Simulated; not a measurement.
Results of a calculation; reference values are marked as such.
All-electron atom: Mt4+ in [Rn] 5f14 6d5.

Code: a radial shooting solver on a logarithmic mesh with Libxc functionals. Model: non-relativistic Kohn-Sham, r2SCAN, spin-polarised, spherical densities, point nucleus; open shells are filled with parallel spins first (spin-orbit coupling, left out, can overturn this in heavy ions); meta-GGA in the generalised Kohn-Sham scheme; relativity is left out, which matters for an element this heavy.

Energy parts (eV):
total: -1044556.91
kinetic: 1044384.67
electron-nucleus: -2472477.12
Hartree: 399164.09
exchange-correlation: -15628.55

Orbitals (lengths in bohr, moments of r in powers of bohr; r(max) is where P^2 peaks; r(90%) holds 90 % of the orbital's charge):
orbital  occ.  eigenvalue (eV)    r(max)      <r>  r(90%)
1s down     1        -143020.3  0.009207  0.01386  0.0246
1s up       1        -143020.3  0.009207  0.01386  0.0246
2s up       1        -25751.26   0.04957  0.05764  0.0882
2s down     1        -25750.89   0.04957  0.05764  0.0882
2p up       3        -25047.65   0.03830  0.04852  0.0781
2p down     3        -25047.38   0.03830  0.04852  0.0781
3s up       1        -6913.845    0.1325   0.1416   0.206
3s down     1        -6913.767    0.1325   0.1416   0.206
3p up       3        -6557.421    0.1238   0.1338   0.199
3p down     3        -6557.347    0.1238   0.1338   0.199
3d up       5        -5891.843   0.09590   0.1152   0.177
3d down     5        -5891.652   0.09591   0.1152   0.177
4s up       1        -1952.450    0.2826   0.2930   0.415
4s down     1        -1952.366    0.2826   0.2930   0.415
4p up       3        -1777.532    0.2782   0.2902   0.416
4p down     3        -1777.409    0.2782   0.2902   0.416
4d up       5        -1449.380    0.2643   0.2818   0.413
4d down     5        -1449.168    0.2643   0.2818   0.413
4f up       7        -988.8869    0.2177   0.2608   0.395
4f down     7        -988.6656    0.2177   0.2608   0.395
5s up       1        -497.5402    0.5571   0.5783   0.810
5s down     1        -497.1371    0.5573   0.5786   0.811
5p up       3        -421.7274    0.5665   0.5934   0.838
5p down     3        -421.3392    0.5668   0.5936   0.838
5d up       5        -284.6569    0.5871   0.6306   0.907
5d down     5        -284.2502    0.5874   0.6304   0.906
5f up       7        -112.2351    0.6336   0.7396    1.12
6s up       1        -112.0191     1.146    1.239    1.74
5f down     7        -111.5215    0.6335   0.7352    1.11
6s down     1        -108.5996     1.138    1.225    1.72
6p up       3         -87.9245     1.223    1.342    1.91
6p down     3         -83.9724     1.211    1.325    1.88
6d up       5         -49.9555     1.453    1.656    2.40
6d down     0         -44.9968     1.429    1.643    2.40

The highest occupied level is 6d up at -49.956 eV. Virial ratio -V/T = 2.00016. The spin density at the nucleus is -6.611 e/bohr^3 (1s 0.009, 2s -0.451, 3s -0.557, 4s 0.339, 5s 1.810, 6s -7.761). The density falls to 0.001 e/bohr^3 at r = 3.33 bohr. Summed over all electrons, <r^2> = 50.26 bohr^2, which gives a Langevin (diamagnetic) susceptibility term of -39.8 x 10^-6 cm^3/mol. The electron density at the nucleus is 9.399e+05 e/bohr^3. Spin moment in Bohr magnetons: 5.

Run time: the calculation behind this took 0.47 s (wall time) on one thread (processor not recorded).
